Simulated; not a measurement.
Frontier orbitals of CH₄OSeSi, SMILES `O[SiH]1C[Se]1`.

```xyz
8

O     1.092    1.387   -0.468
Si   -0.217    0.413   -0.394
C     0.014   -1.183    0.453
Se   -1.271   -0.004    1.514
H     0.961    2.327   -0.595
H    -1.040    0.508   -1.618
H     0.931   -1.362    1.005
H    -0.471   -2.087    0.103
```

Total charge 0; spin multiplicity 1. Correlated methods include outer-core shells of Se, which these sets cover unevenly. Scalar relativity is left out up to krypton. All single points use the PBE0-D4/def2-TZVP geometry. It is one conformer, not always the lowest. Basis def2-TZVPP.

| functional | HOMO (eV) | LUMO (eV) | gap (eV) |
| --- | --- | --- | --- |
| PBE | -5.47 | -1.23 | 4.24 |
| BLYP | -5.28 | -1.13 | 4.15 |
| r2SCAN | -5.71 | -0.98 | 4.73 |
| PBE0 | -6.60 | -0.32 | 6.28 |
| r2SCANh | -6.13 | -0.65 | 5.48 |
| HSE06 (plane-wave form) | -6.20 | -0.70 | 5.50 |
| CAM-B3LYP | -7.85 | 0.72 | 8.57 |
| ωB97M-V | -8.74 | 1.52 | 10.26 |
| HF | -9.08 | 2.78 | 11.86 |

From PBE to PBE0 the HOMO moves by −1.13 eV and the LUMO by +0.91 eV, and with ωB97M-V by −3.27 and +2.75 eV, so the gap grows from 4.24 to 10.25 eV with exact exchange. A positive LUMO is unbound and depends on the basis.

Wall times of runs on this molecule (8 atoms): PBE0-D4/def2-TZVPP single point, 2.5 s; B97M-V/def2-TZVPP single point, 7.5 s; wB97M-V/def2-TZVPP single point, 9 s; PBE0-D4/def2-TZVP relaxation, 25 s; PBE0-D4/def2-TZVP vibrational analysis, 93 s. They ran on 4 threads of Arm Neoverse V1. The hosts were shared with other jobs. The program was a development build.
